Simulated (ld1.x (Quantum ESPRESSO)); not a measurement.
**PBE TM dataset for Np, scalar-relativistic all-electron reference.**

* Element: Np
* Generator: ld1.x (Quantum ESPRESSO) 7.5
* Type: norm-conserving Troullier–Martins (Kleinman–Bylander form)
* Functional: PBE
* Relativity: scalar-relativistic
* Frozen core: [Rn]
* Valence charge: 7
* Reference configuration: 5f4 6d1 7s1.75 7p0.25
* Partial waves: 7p (bound): rc 3.10 bohr; 6d (bound): rc 2.85 bohr; 5f (bound): rc 1.35 bohr; 7s (bound): rc 3.20 bohr
* Local potential: the s channel
* Core correction: none

All-electron outer shells of the reference configuration (PBE, scalar-relativistic, ld1.x):

| shell | level (eV) | outermost node (bohr) | outermost maximum (bohr) |
| --- | --- | --- | --- |
| 6s | -50.34 | 0.76 | 1.32 |
| 6p | -24.37 | 0.87 | 1.58 |
| 5f | -4.64 | 0.43 | 1.02 |
| 7s | -4.54 | 1.71 | 3.42 |
| 6d | -2.56 | 1.05 | 2.35 |
| 7p | -1.32 | 2.17 | 4.92 |

What the tests gave:

| Property | Result |
| --- | --- |
| Cutoffs needed | 120 Ry and 140 Ry (the cutoffs (Ry, on a coarse ladder) from which the occupation-weighted sum of valence levels, in a spherical-Bessel basis at the reference potential, stays within 10 and 1 mRy of its value at 400 Ry) |
| Ghost test | ghost state, extra bound levels that the all-electron valence spectrum of the same l lacks: p at -69.3 eV; a true bound ghost makes a file unfit for plane-wave use (spherical-Bessel basis up to 400 Ry, 20 bohr box) |
| Largest excitation error | -624 meV (all-electron minus pseudo) for 5f3 6d1 7s2 7p0, out of 7 test configurations |

Generation and tests took about 3.9 s on one core of a shared server CPU.
